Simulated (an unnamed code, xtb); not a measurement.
One start relaxed at several levels (xtb for GFN2-xTB, else the unnamed code in def2-TZVP; the unnamed code runs restricted): C3H12Si2 (intended: SMILES CC(C)([SiH3])[SiH3]), positions of C2 and Si4 exchanged.

```xyz
17

C      1.3123     0.6256     0.6968
C     -0.8933    -1.0245     1.1921
C      0.6237    -0.9323    -1.1580
Si     0.1257    -0.0199    -0.0299
Si    -0.9831     1.3218    -0.7452
H      1.9714    -0.1539     1.1368
H      0.9600     1.2889     1.5165
H      1.9183     1.2339    -0.0091
H     -0.2306    -1.4045    -1.6903
H      1.2708    -1.7390    -0.7506
H      1.2177    -0.3513    -1.8964
H     -0.0564    -2.0852     1.7722
H     -1.3818    -0.1468     2.2662
H     -2.0383    -1.6322     0.4976
H     -1.4711     2.1882     0.3383
H     -0.2175     2.1285    -1.7070
H     -2.1276     0.7028    -1.4304
```
Charge 0, spin multiplicity 1.

Bonds are judged by distance (1.2 times the sum of covalent radii, 1.32 for bridging hydrogen, 1.5 where pieces are held stiffly; atoms across a flat four-ring of two O, N, S or halogen bridges, and doubly bridged s-block atoms, are not joined).

```json
[
 {"level": "GFN2-xTB", "first stationary point": "very flat minimum (lowest mode 12 cm⁻¹; its symmetry is not resolved)", "lowering from it (kcal/mol)": "0.0", "final structure": "C[Si](C)(C)[SiH3]", "point group": "C3v", "C–Si bonds (Å)": "1.913", "Si–Si bonds (Å)": "2.327", "C–H bonds (Å)": "1.086 to 1.087", "lowest mode (cm⁻¹)": "12", "rough cost (core-s, shared machine)": "-"},
 {"level": "PBE", "first stationary point": "minimum", "lowering from it (kcal/mol)": "0.0", "final structure": "C[Si](C)(C)[SiH3]", "point group": "C3v", "C–Si bonds (Å)": "1.892", "Si–Si bonds (Å)": "2.361", "C–H bonds (Å)": "1.100 to 1.101", "lowest mode (cm⁻¹)": "90", "rough cost (core-s, shared machine)": "400"},
 {"level": "PBE0", "first stationary point": "minimum", "lowering from it (kcal/mol)": "0.0", "final structure": "C[Si](C)(C)[SiH3]", "point group": "C3v", "C–Si bonds (Å)": "___", "Si–Si bonds (Å)": "___", "C–H bonds (Å)": "___", "lowest mode (cm⁻¹)": "92", "rough cost (core-s, shared machine)": "700"}
]
```

Q: Estimate the withheld PBE0 entries.

A: 
- PBE0, C–Si bonds (Å): 1.880
- PBE0, Si–Si bonds (Å): 2.352
- PBE0, C–H bonds (Å): 1.093 to 1.094

GFN2-xTB: Another start of this set ends 13.5 kcal/mol lower at this level (the intended structure, SMILES CC(C)([SiH3])[SiH3]; C2v).
PBE: The intended structure (SMILES CC(C)([SiH3])[SiH3]) lies 27.9 kcal/mol higher at this level.
PBE0: The intended structure (SMILES CC(C)([SiH3])[SiH3]) lies 27.2 kcal/mol higher at this level.
